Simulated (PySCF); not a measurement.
Isomers of C4H11ClSi2.

All values: PBE0/pcSseg-1 (PySCF) at GFN2-xTB geometries, gas phase, one conformer each.

(1) Rank by HOMO–LUMO gap, highest first.
A. `[SiH3:1][CH2:2][SiH2:3][CH2:4]/[CH:5]=[CH:6]\[Cl:7]` with Si1–C2–Si3–C4 73°, C2–Si3–C4–C5 67°, Si3–C4–C5–C6 -102°
B. `[CH3:1][Si:2]1([CH2:3][Cl:4])[CH2:5][SiH2:6][CH2:7]1` with C1–Si2–C3–Cl4 180°
C. `[CH2:1]=[CH:2][CH2:3][SiH2:4][SiH2:5][CH2:6][Cl:7]` with C1–C2–C3–Si4 104°, C2–C3–Si4–Si5 -64°, C3–Si4–Si5–C6 69°, Si4–Si5–C6–Cl7 51°

(2) Rank by LUMO energy, highest first.
A. `[CH3:1][Si@H:2]1[CH2:3][Si@H:4]([CH2:5][Cl:6])[CH2:7]1` with C3–Si4–C5–Cl6 -50°
B. `[CH2:1]=[CH:2][CH2:3][SiH2:4][SiH2:5][CH2:6][Cl:7]` with C1–C2–C3–Si4 104°, C2–C3–Si4–Si5 -64°, C3–Si4–Si5–C6 69°, Si4–Si5–C6–Cl7 51°
C. `[CH2:1]=[CH:2][CH2:3][CH2:4][SiH2:5][SiH2:6][Cl:7]` with C1–C2–C3–C4 -115°, C2–C3–C4–Si5 179°, C3–C4–Si5–Si6 -179°, C4–Si5–Si6–Cl7 -178°

(3) Rank by the highest Hirshfeld charge on any atom, highest value first.
A. `[SiH3:1][CH2:2][SiH2:3][CH2:4]/[CH:5]=[CH:6]\[Cl:7]` with Si1–C2–Si3–C4 73°, C2–Si3–C4–C5 67°, Si3–C4–C5–C6 -102°
B. `[CH3:1][Si:2]1([CH2:3][Cl:4])[CH2:5][SiH2:6][CH2:7]1` with C1–Si2–C3–Cl4 180°
C. `[CH2:1]=[CH:2][CH2:3][SiH2:4][SiH2:5][CH2:6][Cl:7]` with C1–C2–C3–Si4 104°, C2–C3–Si4–Si5 -64°, C3–Si4–Si5–C6 69°, Si4–Si5–C6–Cl7 51°
D. `[CH3:1][Si@H:2]1[CH2:3][Si@H:4]([CH2:5][Cl:6])[CH2:7]1` with C3–Si4–C5–Cl6 -50°

Answers

(1) B (8.05 eV), C (7.12 eV), A (7.00 eV).

(2) A (0.46 eV), B (-0.17 eV), C (-0.65 eV).

(3) B (+0.397 e), D (+0.375 e), A (+0.344 e), C (+0.248 e).

All values together:

| SMILES | μ (D) | HOMO (eV) | LUMO (eV) | lowest IAO charge (e) | highest IAO charge (e) | lowest Hirshfeld charge (e) | highest Hirshfeld charge (e) |
| --- | --- | --- | --- | --- | --- | --- | --- |
| C=CC[SiH2][SiH2]CCl | 1.74 | -7.29 | -0.17 | -0.521 (C) | +0.461 (Si) | -0.152 (C) | +0.248 (Si) |
| C=CCC[SiH2][SiH2]Cl | 2.16 | -7.55 | -0.65 | -0.521 (C) | +0.510 (Si) | -0.154 (C) | +0.254 (Si) |
| C[Si@H]1C[Si@H](CCl)C1 | 1.86 | -7.62 | 0.46 | -0.844 (C) | +0.925 (Si) | -0.265 (C) | +0.375 (Si) |
| C[Si]1(CCl)C[SiH2]C1 | 2.44 | -7.62 | 0.43 | -0.842 (C) | +1.064 (Si) | -0.265 (C) | +0.397 (Si) |
| [SiH3]C[SiH2]C/C=C\Cl | 1.69 | -7.05 | -0.05 | -0.824 (C) | +0.771 (Si) | -0.247 (C) | +0.344 (Si) |

Conformers: `[CH2:1]=[CH:2][CH2:3][SiH2:4][SiH2:5][CH2:6][Cl:7]` with C1–C2–C3–Si4 104°, C2–C3–Si4–Si5 -64°, C3–Si4–Si5–C6 69°, Si4–Si5–C6–Cl7 51°; `[CH2:1]=[CH:2][CH2:3][CH2:4][SiH2:5][SiH2:6][Cl:7]` with C1–C2–C3–C4 -115°, C2–C3–C4–Si5 179°, C3–C4–Si5–Si6 -179°, C4–Si5–Si6–Cl7 -178°; `[CH3:1][Si@H:2]1[CH2:3][Si@H:4]([CH2:5][Cl:6])[CH2:7]1` with C3–Si4–C5–Cl6 -50°; `[CH3:1][Si:2]1([CH2:3][Cl:4])[CH2:5][SiH2:6][CH2:7]1` with C1–Si2–C3–Cl4 180°; `[SiH3:1][CH2:2][SiH2:3][CH2:4]/[CH:5]=[CH:6]\[Cl:7]` with Si1–C2–Si3–C4 73°, C2–Si3–C4–C5 67°, Si3–C4–C5–C6 -102°.

Timing: 5 timed runs behind this (PBE0/pcSseg-1 NMR shielding; inputs of 18 atoms) needed 31 to 87 s of wall time each (median 55 s), on one thread of various Arm Neoverse and Intel Xeon processors (where recorded). Some hosts were shared, so the times are rough.
